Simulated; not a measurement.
Si₂N₄. Total charge 0; triplet. Geometry r2SCAN-D4/def2-SVP, that of the neutral singlet; atoms count from 1.

```xyz
6

Si   -0.237   -0.902   -1.626
Si    0.792    1.699   -0.059
N     0.396    0.568   -1.203
N    -0.677   -1.384    0.341
N    -0.349   -0.500    1.058
N     0.075    0.519    1.488
```

At PBE0-D4/def2-TZVP a singlet of charge 0 lies 2.75 eV below the triplet at the same geometry. The structure comes from a short search, and lower isomers may exist.

**Question.** Estimate the Mulliken populations from the PBE0/def2-TZVP orbitals of the program.

**Answer.** 
| atom | charge (e) | spin (α − β) |
| --- | --- | --- |
| Si1 | 0.25 | 1.29 |
| Si2 | 0.29 | 0.62 |
| N3 | -0.34 | 0.00 |
| N4 | -0.26 | 0.03 |
| N5 | 0.34 | -0.03 |
| N6 | -0.27 | 0.09 |
Mulliken values and Mayer orders depend strongly on the basis.

**Question.** Where does the spin sit?

**Answer.** Summed by element: Si 1.91, N 0.09, of 2 unpaired in all. Largest on single atoms: Si1 1.29, Si2 0.62, N6 0.09.

**Question.** And the Mayer bond orders between bonded heavy atoms (over 0.3)?

**Answer.** Si1–N3 1.53 (1.66 Å); Si1–N4 0.58 (2.07 Å); Si2–N3 1.68 (1.66 Å); Si2–N6 0.55 (2.07 Å); N4–N5 1.74 (1.18 Å); N5–N6 1.72 (1.18 Å). Values over 0.3 also appear between atoms too far apart for a bond (Si1–Si2 0.51 at 3.21 Å; N4–N6 0.40 at 2.35 Å); they arise where an orbital or an unpaired electron spreads over both atoms.
